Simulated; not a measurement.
A set of 12 reactions (ligand exchange), with CCSD(T)/CBS values in kJ/mol:

```
                                                                       reaction      ΔE
                                          `NC[SiH2]F` + NH₃ → `NC[SiH2]N` + H–F    84.8
`[SiH3][Si]1([SiH3])BC1` + `OB(O)[TeH]` → `OB(O)[Te][SiH3]` + `[SiH3][SiH]1BC1`   -51.7
                                       `[SnH3][I]` + `C=N` → `C=[N][SnH3]` + HI   125.3
          `OC(=[Se])O[SiH3]` + `N[SiH](N)N` → `N[SiH](N)N[SiH3]` + `OC(O)=[Se]`    29.7
                              `CBC` + `O[SiH2][SiH3]` → `CBO[SiH2][SiH3]` + CH₄  -141.5
                           `B[AsH]C[SiH3]` + `CNBN` → `BNBNC` + `[SiH3]C[AsH2]`   -95.2
                    `COC(N)[SiH3]` + `BN[SiH2]C` → `BN([SiH3])[SiH2]C` + `COCN`   -73.0
             `[CH3][Al]([OH])[AlH2]` + `SBS` → `[AlH2][S]BS` + `[CH3][AlH][OH]`  -107.7
                          `OCOB[SiH3]` + `S[SiH2]S` → `[SiH3]S[SiH2]S` + `BOCO`   -87.7
       `[SiH3][O][Mg][Cl]` + `C[SiH](N)O` → `C[SiH](N)O[SiH3]` + `[OH][Mg][Cl]`    15.0
    `O[SiH](O)/C=C\[SiH2]Cl` + `C[SiH2]N` → `C[SiH2]N[SiH2]Cl` + `C=C[SiH](O)O`   -74.6
                        `[AlH2]/[N]=C\[SeH]` + NH₃ → `[NH2][AlH2]` + `N=C[SeH]`    -0.7
```

Program: an electronic-structure code. Geometries: PBE0-D4/def2-TZVP. ΔE: electronic, gas phase. CCSD(T)/CBS adds triple-zeta CCSD(T) − MP2 to the extrapolated MP2 energy (def2 sets, frozen cores). This one scheme is used for every species. Double bonds are as drawn, so ΔE can hold a change between cis and trans. DFT in def2-TZVPP. B3LYP here is the variant with VWN-RPA as its local correlation; programs differ in this. Elements past krypton have def2 core potentials. For As, I, Mg, Se, Sn, Te outer-core shells are correlated without core-valence functions, which leaves a few kJ/mol of doubt a bond. Scalar relativity is left out up to krypton. One conformer a species, not always the lowest.

Task: Give the mean, mean absolute and largest difference (level minus CCSD(T)/CBS, kJ/mol) for: B3LYP-D4, ωB97X-V, ωB97M-V, B2PLYP, PBE, r2SCAN, PBE0, MP2/def2-TZVPP, CCSD(T)/def2-TZVPP, MP2/def2-QZVPP, SCS-MP2/def2-QZVPP, HF/CBS(def2), MP2/CBS(def2), CCSD/CBS(def2). (An estimate is asked.)

Result: The calculation gave: 
```json
{"level": "B3LYP-D4", "mean": "-0.4", "mean absolute": "4.0", "largest": "7.6"}
{"level": "ωB97X-V", "mean": "0.3", "mean absolute": "3.2", "largest": "4.7"}
{"level": "ωB97M-V", "mean": "-1.5", "mean absolute": "3.0", "largest": "-6.3"}
{"level": "B2PLYP", "mean": "0.1", "mean absolute": "2.5", "largest": "7.0"}
{"level": "PBE", "mean": "5.8", "mean absolute": "7.7", "largest": "16.6"}
{"level": "r2SCAN", "mean": "2.1", "mean absolute": "3.4", "largest": "5.9"}
{"level": "PBE0", "mean": "4.0", "mean absolute": "5.0", "largest": "12.2"}
{"level": "MP2/def2-TZVPP", "mean": "-3.3", "mean absolute": "3.8", "largest": "-10.1"}
{"level": "CCSD(T)/def2-TZVPP", "mean": "-0.7", "mean absolute": "2.9", "largest": "-12.0"}
{"level": "MP2/def2-QZVPP", "mean": "-2.9", "mean absolute": "3.8", "largest": "-12.4"}
{"level": "SCS-MP2/def2-QZVPP", "mean": "-2.5", "mean absolute": "3.2", "largest": "-7.5"}
{"level": "HF/CBS(def2)", "mean": "-1.3", "mean absolute": "6.8", "largest": "17.9"}
{"level": "MP2/CBS(def2)", "mean": "-2.6", "mean absolute": "4.6", "largest": "-13.9"}
{"level": "CCSD/CBS(def2)", "mean": "0.2", "mean absolute": "1.3", "largest": "3.4"}
```

The largest T1 diagnostic in the set is 0.016, for `OC(=[Se])O[SiH3]` (customary mark 0.02).

CCSD(T)/CBS is a level of theory with its own doubt, and the functionals carry their triple-zeta basis error, so these figures describe this set and don't rank the functionals.

Wall-clock times of runs on species here (2 to 15 atoms): PBE0-D4/def2-TZVPP single point (47 runs), 0.15 to 5.5 s each on 2 to 4 threads, plus one NVIDIA H100 GPU for 3 of the runs; wB97X-V/def2-TZVPP single point (47 runs), 0.4 to 16 s each on 2 to 4 threads, plus one NVIDIA H100 GPU for 3 of the runs; wB97M-V/def2-TZVPP single point (47 runs), 0.55 to 23 s each on 2 to 4 threads, plus one NVIDIA H100 GPU for 3 of the runs; CCSD(T)/def2-QZVPP single point (9 runs), 0.75 to 77 s each on 2 to 4 threads, plus one NVIDIA H100 GPU for 2 of the runs; PBE0-D4/def2-TZVP relaxation (47 runs), 0.76 s to 3.9 min each on 2 to 4 threads, plus one NVIDIA H100 GPU for 3 of the runs; PBE0-D4/def2-TZVP vibrational analysis (37 runs), 1.2 s to 4.1 min each on 2 to 4 threads, plus one NVIDIA H100 GPU for one of the runs. They ran on various AMD EPYC, Arm Neoverse and Intel Xeon processors (where recorded). Some hosts and some GPUs were shared, and the program was a development build.
